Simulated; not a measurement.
**A basis-limit estimate, worked out**

An elementary step of CH$_{8}$FNSi, closed shell (CH₇NSi ([CH3][SiH2][NH2]) + HF → CH₅FSi ([CH3][SiH2][F]) + NH₃; bonds formed: Si1–F7, N2–H6; bonds broken: Si1–N2, H6–F7). “Start” is the structure reached by relaxing down from the saddle towards the reactants; PBE0-D4/def2-TZVP structures. The saddle:

```xyz
12
angstrom
Si -0.6786 0.1620 0.0125
N -0.0191 -1.5464 0.3729
H -1.5651 -0.2215 -1.1490
H -1.6511 0.5767 1.0434
C 0.5320 1.3473 -0.7522
H 0.5473 -1.0376 1.2283
F 0.6691 0.1541 1.7174
H -0.7250 -2.2147 0.6567
H 0.5481 -1.9525 -0.3612
H 1.0442 1.9320 0.0093
H 1.2854 0.7957 -1.3238
H 0.0129 2.0048 -1.4541
```

Computed with an electronic-structure code (basis: def2-TZVPP and def2-QZVPP); correlated methods freeze the cores.

Energies in eV:

| quantity | saddle | start |
| --- | --- | --- |
| Hartree–Fock, triple zeta (X = 3) | -13209.71138 | -13210.87142 |
| Hartree–Fock, quadruple zeta (X = 4) | -13210.21506 | -13211.37797 |
| MP2 correlation, X = 3 | -22.28198 | -21.93252 |
| MP2 correlation, X = 4 | -24.00372 | -23.64184 |
| CCSD(T) correlation, X = 3 | -24.12430 | -23.79533 |

Q: Work out the barrier at the basis limit: extrapolate Hartree–Fock as E(X) = E∞ + A exp(−7.88 √X) and the MP2 correlation as E(X) = E∞ + B X^−2.97 (the exponents that Neese and Valeev fitted for def2-TZVPP and QZVPP), then add CCSD(T) − MP2 in triple zeta.

A: Each step is linear, so take the differences first (saddle − start): Hartree–Fock 1.16004 (X = 3) and 1.16291 (X = 4); MP2 correlation -0.34946 and -0.36188; CCSD(T) correlation -0.32897.
Two points give E∞ = E(4) + w [E(4) − E(3)], with w = 1/(exp(7.88 (2 − √3)) − 1) = 0.1377 for Hartree–Fock and w = 1/((4/3)^2.97 − 1) = 0.7407 for the correlation.
Hartree–Fock: 1.16291 + 0.1377 × 0.00287 = 1.1633 eV.
MP2 correlation: -0.36188 + 0.7407 × (-0.01242) = -0.3711 eV.
CCSD(T) − MP2: -0.32897 − (-0.34946) = 0.0205 eV.
Sum: 1.1633 + (-0.3711) + 0.0205 = 0.8127 eV, or 18.74 kcal/mol. Plain CCSD(T) in triple zeta gives 0.8311 eV, so the larger basis shifts the result by -0.0184 eV.

No T1 diagnostic of these runs exceeds 0.012.

Steps of this kind, hydrogen fluoride cutting a network bond, underlie vapour etching and the fluorination step of atomic layer etching.

Labels in which every atom is bracketed show which atoms are joined, not bond orders.

For scale, one of the runs: CCSD(T)/def2-TZVPP, 247 basis functions, launched by `dft run in.yaml --threads 4 --pin off --events-out ev --progress --plain --max-ram 9574MiB`. The run took 2.1 min on 4 CPU threads of an Arm Neoverse V1 (shared host), with 5.2 GiB of host memory at its peak.
